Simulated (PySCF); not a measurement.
Run record: geometry optimisation, `C#CC[SiH3]`.

Method: PBE0-D3(BJ)/def2-SVP geometry optimisation, gas phase (PySCF 2.14.0). Start geometry: GFN2-xTB. A driver script takes a list of jobs; this job's settings line and coordinates (Å) are shown.

Command:
```bash
OMP_NUM_THREADS=1 python probes_run.py task.json out
```

Input:
```
{"job": {"xc": "PBE0", "basis": "def2-SVP", "d3": "d3bj", "grid": 1, "shake": 0.01, "kind": "geom"}, "charge": 0, "multiplicity": 1}
C      2.383380    -0.309580    -0.015350
C      1.274770     0.214650     0.070100
C     -0.053090     0.800730     0.169020
Si    -1.373540    -0.486670    -0.143650
H      3.315290    -0.716550    -0.107390
H     -0.152300     1.239910     1.172520
H     -0.104330     1.618950    -0.542410
H     -2.679180     0.204130    -0.015940
H     -1.256060    -1.025990    -1.470660
H     -1.304510    -1.560510     0.862720
```

Output:
```
step   0  E = -406.89472119  max force = 0.076117
step   1  E = -406.89852596  max force = 0.014371
step   2  E = -406.89939018  max force = 0.006709
step   3  E = -406.90021921  max force = 0.003254
step   4  E = -406.90030022  max force = 0.001449
step   5  E = -406.90031306  max force = 0.000214
optimisation converged
```

Energies in Eh; «max force» is the largest Cartesian gradient component in Eh/bohr.

**Question.** Give the first gradient maximum in eV/Å.

**Answer.** With 1 Eh/bohr = 51.422 eV/Å, 3.914 eV/Å.

In short: final energy -406.90031 Eh after 5 steps; dipole 0.63 D.

**Question.** Give the final coordinates.

**Answer.** 0.037 Å rms from the input after alignment:
```
atom  x, y, z in Å
C1     2.3656   -0.3896   -0.1280
C2     1.3083    0.1839    0.0212
C3     0.0143    0.8146    0.1916
Si4   -1.4068   -0.4194   -0.0830
H5     3.3099   -0.8849   -0.2557
H6    -0.0828    1.2375    1.2063
H7    -0.1089    1.6535   -0.5147
H8    -2.7111    0.2879    0.1031
H9    -1.3356   -0.9708   -1.4674
H10   -1.3039   -1.5327    0.9048
```

On one thread, Intel Xeon 6975P-C (x86_64), no GPU, on a shared host, this took 12 s and 0.38 GiB of memory at its peak.
Labels such as C1 count atoms from 1, the log's own numbers from 0.
